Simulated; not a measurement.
Reactions of C₂H₆BrNZn, SMILES `C[N](C)[Zn][Br]`.

Program: an electronic-structure code. Geometries: PBE0-D4/def2-TZVP. ΔE: electronic, gas phase. CCSD(T)/CBS adds triple-zeta CCSD(T) − MP2 to the extrapolated MP2 energy (def2 sets, frozen cores). This one scheme is used for every species, atoms too. Functionals use def2-TZVPP. B3LYP here is the variant with VWN-RPA as its local correlation; programs differ in this. Open shells (•) are unrestricted, without spin–orbit coupling. Spin–orbit coupling would lower the free atoms: a little for C; clearly for Br. For Br outer-core shells are correlated without core-valence functions, so the limit isn't a true one: a few kJ/mol of doubt a bond, and 10 to 20 or more in all where bonds break to atoms. Scalar relativity is left out up to krypton. One conformer a species, not always the lowest.

```csv
reaction,CCSD(T)/CBS(def2) (kJ/mol)
`C[N](C)[Zn][Br]` + H₂ → `C[N](C)[ZnH]` + HBr,133
`C[N](C)[Zn][Br]` + CH₄ → `[CH3][Zn][N](C)C` + HBr,?
`C[N](C)[Zn][Br]` + HCl → `C[N](C)[Zn][Cl]` + HBr,?
`C[N](C)[Zn][Br]` + HCl → `[Cl][Zn][Br]` + dimethylamine,-127
`C[N](C)[Zn][Br]` + CH₃SH → `C[S][Zn][Br]` + dimethylamine,?
`C[N](C)[Zn][Br]` + NH₃ → `[NH2][Zn][Br]` + dimethylamine,-9
`C[N](C)[Zn][Br]` → `[ZnH][Br]` + `C=NC`,112
`C[N](C)[Zn][Br]` + H–F → `[F][Zn][Br]` + dimethylamine,-60
`C[N](C)[Zn][Br]` + H₂ → `[ZnH][Br]` + dimethylamine,-17
`C[N](C)[Zn][Br]` → Br• + 2 C• + 6 H• + N• + Zn (atom),3688
```

(1) Fill in the missing values. (Estimate.)

Largest T1 diagnostic: 0.017, for Zn (atom).

Answers

(1) The program gave: `C[N](C)[Zn][Br]` + CH₄ → `[CH3][Zn][N](C)C` + HBr: +170.7 kJ/mol; `C[N](C)[Zn][Br]` + HCl → `C[N](C)[Zn][Cl]` + HBr: +17.6 kJ/mol; `C[N](C)[Zn][Br]` + CH₃SH → `C[S][Zn][Br]` + dimethylamine: -80.5 kJ/mol.

Wall-clock times of runs on species here (2 to 14 atoms): CCSD(T)/def2-TZVPP single point (9 runs), 0.1 to 26 s each on 2 to 4 threads; PBE0-D4/def2-TZVP vibrational analysis (17 runs), 0.15 s to 6.3 min each on 2 to 8 threads, plus one NVIDIA H100 GPU for 2 of the runs. They ran on various AMD EPYC, Arm Neoverse and Intel Xeon processors (where recorded). Some hosts and some GPUs were shared, so the times are rough. The program was a development build.
